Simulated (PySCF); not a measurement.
Orbital picture of AlAt⁻

LC-ωPBE at R = 2.923 Å; PySCF, scalar-relativistic core potentials, basis sets Al def2-SVPD, At def2-SVPD with ECP60. State: ²Π (doublet), unpaired electrons π ↑. Only the outer orbitals are listed, counted within each symmetry, core potentials removing the inner ones.

```
spin  orbital  occ.  ε (eV)  on Al (%)             main shells (%)
   α       7σ     1  -18.83          2                     98 At s
   α       8σ     1   -7.74         68            67 Al s, 32 At p
   α       4π     1   -4.88          6                     94 At p
   α       4π     1   -4.80          3                     97 At p
   α       9σ     1   -4.14         47   54 At p, 33 Al s, 13 Al p
   α       5π     1   -1.27         91                     89 Al p
   α       5π     0    4.47         68    65 Al p, 22 At p, 9 At d
   α      10σ     0    4.69         29   108 At p, 20 Al p, 9 Al s
   α      11σ     0    4.94        107                    107 Al s
   β       7σ     1  -18.80          1                     99 At s
   β       8σ     1   -7.05         51            50 Al s, 48 At p
   β       4π     1   -4.79          3                     97 At p
   β       4π     1   -4.68          2                     98 At p
   β       9σ     1   -3.70         61   46 Al s, 40 At p, 14 Al p
   β       5π     0    4.62         62    58 Al p, 29 At p, 9 At d
   β      10σ     0    4.70         32  107 At p, 17 Al p, 15 Al s
   β      11σ     0    5.07        104                    103 Al s
```

**Question.** Which are the highest filled and the lowest empty level, where do they sit, and how wide is the gap?

**Answer.** Highest filled α 5π at -1.27 eV (in %: 89 Al p); lowest empty α 5π at 4.47 eV (in %: 65 Al p, 22 At p, 9 At d); the gap at LC-ωPBE is 5.74 eV. Both belong to one degenerate shell, split only by its one-sided filling, so this is no excitation gap. An empty level above zero is unbound, and its energy depends on the basis.

The bond order (Mayer) is 0.61, the ⟨S²⟩ is 0.764 and the charge on Al (Mulliken, basis-dependent) is -0.34. The charge on Al (Löwdin, basis-dependent) is -0.42 and the dipole moment (positive dipole points towards At; it is taken about the centre of mass and depends on that origin) is 5.46 D.

Shares are Mulliken populations and can fall outside 0 to 100 %.

Spin–orbit coupling is left out, which matters for elements this heavy, above all for dissociation energies. The state was picked by a PBE0 search and need not be the measured ground state.
